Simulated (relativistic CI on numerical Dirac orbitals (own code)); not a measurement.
Electric-dipole transitions in Ra⁷⁴⁺

Computed by Dirac-Coulomb-Breit CI, separate exchange-only KLI orbitals for each configuration, a model potential for QED, unscaled Slater integrals (own radial code, finite nucleus).

Configurations in the expansion (outside the closed core [Ne]): 3s2.3p2, 3s2.3p.3d, 3s.3p3, 3s2.3d2, 3p4, 3s.3p2.3d, 3p2.3d2, 3s.3p.3d2, 3p3.3d, 3s2.3d.4s, 3s2.3d.4p, 3s2.3p.4s, 3s.3p.3d.4s, 3p3.4s, 3s2.3p.4p, 3s.3p.3d.4p, 3p3.4p, 3s2.3p.4d, 3p2.3d.4s, 3s2.3p.4f, 3s.3p2.4s, 3p2.3d.4p, 3s.3p2.4p, 3s.3p2.4d, 3s.3p2.4f, 3s2.4s2, 3s2.3p.5s, 3s2.4s.4p, 3s2.3p.5p, 3s2.3p.5d, 3s2.3p.5f, 3s2.3p.5g, 3s2.4p2, 3s.3p.4s2, 3s.3p.4s.4p, 3s.3p2.5s. Levels of other configurations are missing.

```tsv
λ vac (nm)	Lower	Upper	A (s⁻¹)	gf	Branching (%)
0.28080	3s.3p3 3P°_2 [4]	3s.3p2.4d 3D_3 [361]	2.30e+14	1.90e+00	93.5
0.28104	3s2.3p2 3P_1 [2]	3s2.3p.4d 3P°_2 [349]	1.97e+14	1.17e+00	88.6
0.28143	3s2.3p2 1D_2 [3]	3s2.3p.4d 3F°_3 [350]	2.37e+14	1.97e+00	99.6
0.29412	3s2.3p.3d 3F°_2 [6]	3s2.3p.4f 3G_3 [353]	4.73e+14	4.30e+00	92.4
0.29466	3s.3p2.3d 3D_1 [10]	3s.3p2.4f 3F°_2 [363]	4.37e+14	2.84e+00	84.1
0.29510	3s.3p2.3d 3D_2 [11]	3s.3p2.4f 3F°_3 [364]	4.76e+14	4.35e+00	92.1
0.29778	3s2.3p.3d 3D°_1 [7]	3s2.3p.4f 3F_2 [354]	3.23e+14	2.15e+00	63.6
0.30636	3s2.3p.3d 3F°_3 [9]	3s2.3p.4f 3G_4 [356]	4.85e+14	6.15e+00	99.5
0.30642	3s2.3p.3d 3P°_2 [8]	3s2.3p.4f 3D_3 [355]	4.52e+14	4.45e+00	91.8
0.30661	3s.3p2.3d 3D_3 [12]	3s.3p2.4f 3F°_4 [367]	4.92e+14	6.24e+00	99.5
0.30735	3s.3p2.3d 3F_2 [13]	3s.3p2.4f 3G°_3 [368]	4.74e+14	4.70e+00	95.6
1.0714	3s2.3p2 3P_0 [1]	3s2.3p.3d 3D°_1 [7]	2.27e+13	1.17e+00	99.9
1.0743	3s2.3p2 3P_1 [2]	3s2.3p.3d 3P°_1 [23]	1.85e+13	9.58e-01	92.6
1.0779	3s2.3p.3d 3F°_3 [9]	3s2.3d2 1G_4 [71]	1.50e+13	2.35e+00	95.0
1.0811	3s.3p2.3d 3D_3 [12]	3s.3p.3d2 3F°_4 [97]	1.54e+13	2.43e+00	94.9
1.0832	3s.3p3 3P°_2 [4]	3s.3p2.3d 3D_2 [42]	1.50e+13	1.32e+00	84.8
1.0836	3s2.3p2 1D_2 [3]	3s2.3p.3d 3D°_2 [25]	1.82e+13	1.60e+00	73.3
1.0951	3s2.3p2 1D_2 [3]	3s2.3p.3d 3F°_3 [22]	1.00e+13	1.26e+00	99.9
1.1057	3s2.3p.3d 3D°_1 [7]	3s2.3d2 3F_2 [46]	2.29e+13	2.09e+00	68.9
1.1318	3s2.3p.3d 3F°_2 [6]	3s.3p2.3d 3G_3 [40]	1.05e+13	1.41e+00	87.0
```

Terms are leading LS components. Brackets give the number of a level in order of energy, since labels repeat. The list gives strong lines, with weight on those to low levels, without lines whose two gauges differ by over a factor of 2.5, among the lowest 400 of 1108 levels, so that lines to higher ones, which can be the strongest, are missing. Levels whose partners in the same complex of configurations lie outside the list can be far off, and so can their lines. Rates are taken at the computed energies, electric ones in the length gauge.

At this charge energies of transitions that change n are usually good to better than 1 %, and those within a shell (Δn = 0) to a few per cent.

LS names give the leading component of a level, which can be under half, so a name can repeat, a term be missing and a line seem to break the LS rules.

Timing: the calculation behind this took 2.2 s on one thread (processor not recorded).
